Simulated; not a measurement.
Values are calculated unless marked as measured or tabulated.
Problem. Species: Og I. Configuration: [Rn] 5f14 6d10 7s2 7p6 (a chosen configuration; the ground configuration is not known). Code: a radial shooting solver on a logarithmic mesh with Libxc functionals. Model: non-relativistic Kohn-Sham, exchange-only B88, spin-polarised, spherical densities, point nucleus; relativity is left out, which matters for an element this heavy. Some entries of the table are withheld. Estimate them.

orbital,occ.,eigenvalue (eV),<r^2> (bohr^2)
1s,2,-168447.3,0.0002186
2s,2,-30755.35,0.003296
2p,6,(1),0.002405
3s,2,-8457.500,0.01915
3p,6,-8064.051,0.01726
3d,10,-7327.756,0.01278
4s,2,-2479.406,0.07920
4p,6,-2282.400,0.07766
4d,10,-1911.227,0.07297
4f,14,-1386.748,(2)
5s,2,(3),0.2909
5p,6,-568.1509,0.3028
5d,10,-404.8757,0.3306
5f,14,-190.8385,0.3989
6s,2,-131.2016,(4)
6p,6,-98.5507,1.301
6d,10,-44.0695,1.808
7s,2,-13.8942,6.276
7p,6,-6.3810,9.121

Solution. 
(1) 2p eigenvalue (eV): -29993.62
(2) 4f <r^2> (bohr^2): 0.06089
(3) 5s eigenvalue (eV): -657.1596
(4) 6s <r^2> (bohr^2): 1.151

The run behind this took 0.32 s of wall time on one thread (processor not recorded).
